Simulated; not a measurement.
## Redistribution: C2H4FI + CHBr2I → C2H3FI2 + CH2Br2

Species: C2H4FI `FCCI`, singlet; CHBr2I (dibromoiodomethane) `BrC(Br)I`, singlet; C2H3FI2 `FC(I)CI`, singlet; CH2Br2 (dibromomethane) `BrCBr`, singlet. The partners trade H for I; both sit on C, so the bond types are kept.

Shapes, held fixed at every level: PBE0-D4/def2-TZVP. Flexible molecules stand in one conformer, not always the lowest. Programs: an electronic-structure code. The zero-point and thermal change to 298 K, harmonic and unscaled (PBE0-D4/def2-TZVP), is -0.3 kJ/mol.

**Question.** Estimate ΔH(298 K) of this reaction.

**Answer.** The highest level, CCSD(T)/def2-TZVPP, gives ΔH(298 K) = -24.6 kJ/mol; the levels span -31.6 to -24.6. The column of differences is taken from that level and isn't an error. No measured value is set beside it here. For atoms past krypton def2 sets carry core potentials with scalar relativity. Relativity is left out for Br. Outer-core shells of Br, I are correlated in most correlated rows, in sets that cover them unevenly. Core time is wall time times threads, on shared x86 and Arm servers, and rough.

| level | kind | ΔH(298 K) (kJ/mol) | less CCSD(T)/def2-TZVPP | core time (sum over the molecules) |
| --- | --- | --- | --- | --- |
| SPW92/def2-TZVPP | LDA | -31.0 | -6.4 | 15 s |
| B3LYP-D4/def2-TZVPP | global hybrid | -28.0 | -3.4 | 53 s |
| BHLYP-D4/def2-TZVPP | global hybrid | -25.9 | -1.3 | 45 s |
| r2SCAN0-D4/def2-TZVPP | global hybrid | -31.6 | -7.0 | 62 s |
| CCSD/def2-SVP | coupled cluster or CI | -26.0 | -1.4 | – |
| CCSD/def2-TZVPP | coupled cluster or CI | -24.8 | -0.2 | – |
| CCSD(T)/def2-TZVPP | coupled cluster or CI | -24.6 | 0.0 | 32 min |

Timing: 28 timed runs behind this (inputs of 5 to 8 atoms) took 0.65 s to 6.3 min of wall time each (median 4.3 s), on 2 to 4 threads of Arm Neoverse V1 or Arm Neoverse V2 (where recorded). For example: BHLYP-D4/def2-TZVPP single point (4 runs), 1.6 to 4.9 s each; r2SCAN0-D4/def2-TZVPP single point (4 runs), 3.1 to 6 s each; CCSD(T)/def2-SVP single point (4 runs), 1.6 to 14 s each; PBE0-D4/def2-TZVP vibrational analysis (4 runs), 26 s to 2.6 min each. This isn't a like-for-like benchmark. Some hosts were shared, and the program was a development build.
